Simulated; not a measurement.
One change: `C[SiH2]NCF` becomes `[CH3][AlH][NH][SiH2]C`.

PBE0-D4/def2-TZVP geometries, multiplicity 1. Each molecule was computed in one conformer, which needn't be the lowest.

```json
{"property": "HOMO energy (ωB97M-V/def2-TZVPP) / eV", "`C[SiH2]NCF`": "-9.95"}
{"property": "LUMO energy (ωB97M-V/def2-TZVPP) / eV", "`C[SiH2]NCF`": "2.18"}
{"property": "LUMO energy (B3LYP/def2-TZVPP) / eV", "`C[SiH2]NCF`": "0.45"}
{"property": "LUMO energy (PBE0/def2-TZVPP) / eV", "`C[SiH2]NCF`": "0.72"}
{"property": "HOMO energy (B3LYP/def2-TZVPP) / eV", "`C[SiH2]NCF`": "-7.40"}
{"property": "HOMO–LUMO gap (PBE0/def2-TZVPP) / eV", "`C[SiH2]NCF`": "8.34"}
```

**Question.** What does the change do to each property? (An estimate is asked.)

**Answer.** The program gave:
```
                             property  `[CH3][AlH][NH][SiH2]C`  shift
HOMO energy (ωB97M-V/def2-TZVPP) / eV                    -9.74   0.21
LUMO energy (ωB97M-V/def2-TZVPP) / eV                     1.14  -1.04
  LUMO energy (B3LYP/def2-TZVPP) / eV                    -0.61  -1.06
   LUMO energy (PBE0/def2-TZVPP) / eV                    -0.40  -1.12
  HOMO energy (B3LYP/def2-TZVPP) / eV                    -7.22   0.18
 HOMO–LUMO gap (PBE0/def2-TZVPP) / eV                     7.04  -1.30
```

With PBE0 the HOMO rises by 0.17 eV and the LUMO falls by 1.12 eV, so the gap narrows by about 1.29 eV. PBE moves the HOMO by 0.05 eV and ωB97M-V by 0.21 eV.

B3LYP here is the variant with VWN-RPA as its local correlation; programs differ in this.

Positive LUMOs are unbound, so they and the gaps depend on the basis.

Wall-clock times of runs on species here (13 to 15 atoms): PBE0-D4/def2-TZVPP single point (2 runs), 2.5 to 3.6 s each; B97M-V/def2-TZVPP single point, 5.5 s; wB97M-V/def2-TZVPP single point (2 runs), 8 to 14 s each; PBE0-D4/def2-TZVP relaxation (2 runs), 18 to 48 s each; PBE0-D4/def2-TZVP vibrational analysis, 2.4 min. They ran on 4 threads of Arm Neoverse V1 or Intel Xeon 6975P-C. The hosts were shared with other jobs. The program was a development build.
